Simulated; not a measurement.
Reactions of `CN[SiH2]N`.

Gas-phase electronic energies from the program, PBE0-D4/def2-TZVP geometries. CCSD(T)/CBS adds triple-zeta CCSD(T) − MP2 to the extrapolated MP2 energy (def2 sets, frozen cores). This one scheme is used for every species. DFT in def2-TZVPP. No spin–orbit coupling; open shells (•) take unrestricted orbitals. For Ga, Sc outer-core shells are correlated without core-valence functions, which leaves a few kJ/mol of doubt a bond. Scalar relativity is left out up to krypton. Each species was taken in one conformer, which may not be the lowest.

```tsv
reaction	CCSD(T)/CBS(def2) (kJ/mol)
`CN[SiH2]N` + `COC(O)C=O` → `CN[SiH2]C=O` + `COC(N)O`	?
`CN[SiH2]N` → `NCN[SiH3]`	119
`CN[SiH2]N` + `Cl[CH2][ZnH]` → `CN[SiH2]CCl` + `[NH2][ZnH]`	22
`CN[SiH2]N` + `C=N` → `C=N[SiH2]NC` + NH₃	12
`CN[SiH2]N` + `[NH2][Sc]([O][SiH3])[O][SiH3]` → `CN[SiH](N)[SiH3]` + `[NH2][Sc]([OH])[O][SiH3]`	?
`CN[SiH2]N` + `O=[C](O)[GaH2]` → `N[SiH2]C(=O)O` + `C[NH][GaH2]`	?
`CN[SiH2]N` → `[CH3]`• + `[NH][SiH2]N`•	403
`CN[SiH2]N` + `BN` → `BNC` + `N[SiH2]N`	-12
`CN[SiH2]N` + `BN` → `BN[SiH2]NC` + NH₃	2
`CN[SiH2]N` → `[CH2]` (triplet) + `N[SiH2]N`	393
```

**Question.** Fill in the missing values. (Best estimate.)

**Answer.** The calculation gave: `CN[SiH2]N` + `COC(O)C=O` → `CN[SiH2]C=O` + `COC(N)O`: +105.4 kJ/mol; `CN[SiH2]N` + `[NH2][Sc]([O][SiH3])[O][SiH3]` → `CN[SiH](N)[SiH3]` + `[NH2][Sc]([OH])[O][SiH3]`: +120.4 kJ/mol; `CN[SiH2]N` + `O=[C](O)[GaH2]` → `N[SiH2]C(=O)O` + `C[NH][GaH2]`: +2.6 kJ/mol.

Largest T1 diagnostic: 0.017, for `O=[C](O)[GaH2]`.

Wall-clock times of runs on species here (3 to 15 atoms): PBE0-D4/def2-TZVPP single point (24 runs), 0.35 to 7 s each on 2 to 4 threads, plus one NVIDIA H100 GPU for 3 of the runs; PBE0-D4/def2-TZVP vibrational analysis (15 runs), 1.9 s to 2.7 min each on 2 to 4 threads, plus one NVIDIA H100 GPU for 2 of the runs. They ran on various AMD EPYC, Arm Neoverse and Intel Xeon processors (where recorded). Some hosts and some GPUs were shared, so the times are rough. The program was a development build.
